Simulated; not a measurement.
```yaml
crystal:
  periodic: [false, false, false]
  atoms:
    - {symbol: O, position_ang: [-2.036920, 2.878725, -0.284649]}
    - {symbol: C, position_ang: [-1.224467, 1.968357, -0.192065]}
    - {symbol: C, position_ang: [0.288327, 2.299955, -0.194187]}
    - {symbol: O, position_ang: [0.645278, 3.466528, -0.289625]}
    - {symbol: C, position_ang: [1.245010, 1.166437, -0.078371]}
    - {symbol: C, position_ang: [2.620764, 1.471824, -0.079006]}
    - {symbol: C, position_ang: [3.577378, 0.460156, 0.027087]}
    - {symbol: C, position_ang: [3.149750, -0.874662, 0.134913]}
    - {symbol: C, position_ang: [1.784723, -1.187216, 0.136023]}
    - {symbol: C, position_ang: [0.798586, -0.181563, 0.029959]}
    - {symbol: C, position_ang: [-0.649297, -0.499093, 0.030153]}
    - {symbol: C, position_ang: [-1.124019, -1.825314, 0.134280]}
    - {symbol: C, position_ang: [-2.494587, -2.112570, 0.134640]}
    - {symbol: C, position_ang: [-3.441676, -1.078936, 0.030323]}
    - {symbol: C, position_ang: [-2.996284, 0.240345, -0.074278]}
    - {symbol: C, position_ang: [-1.618944, 0.538541, -0.075810]}
    - {symbol: H, position_ang: [2.901090, 2.532357, -0.165820]}
    - {symbol: H, position_ang: [4.650371, 0.703457, 0.026468]}
    - {symbol: H, position_ang: [3.888956, -1.685834, 0.219649]}
    - {symbol: H, position_ang: [1.490311, -2.241920, 0.222395]}
    - {symbol: H, position_ang: [-0.415201, -2.660303, 0.217423]}
    - {symbol: H, position_ang: [-2.826471, -3.158787, 0.217628]}
    - {symbol: H, position_ang: [-4.518007, -1.307017, 0.031303]}
    - {symbol: H, position_ang: [-3.694690, 1.086512, -0.158444]}
basis:
  gaussian: {orbitals: def2-TZVP}
magnetization: {spin_polarized: true, initial_magnetization: 2}
hamiltonian: {xc: pbe0, dispersion: d4}
scf: {omitted_lower_state_checks: [starts]}
output: {orbitals: {seedname: orbitals}}
```

```sh
$ dft run in.yaml --threads 4 --pin off --events-out ev --progress --plain --max-ram 6963MiB
```

Question: Does this run fit into the memory that it is given?

Answer: No. It has 544 basis functions, and the program plans for 9 GiB where 7 GiB are given.

The PBE0-D4/def2-TZVP single point behind this (24 atoms in its input) lasted 17 s of wall time on 4 threads of Arm Neoverse V2. The host was shared with other jobs. The program was a development build.
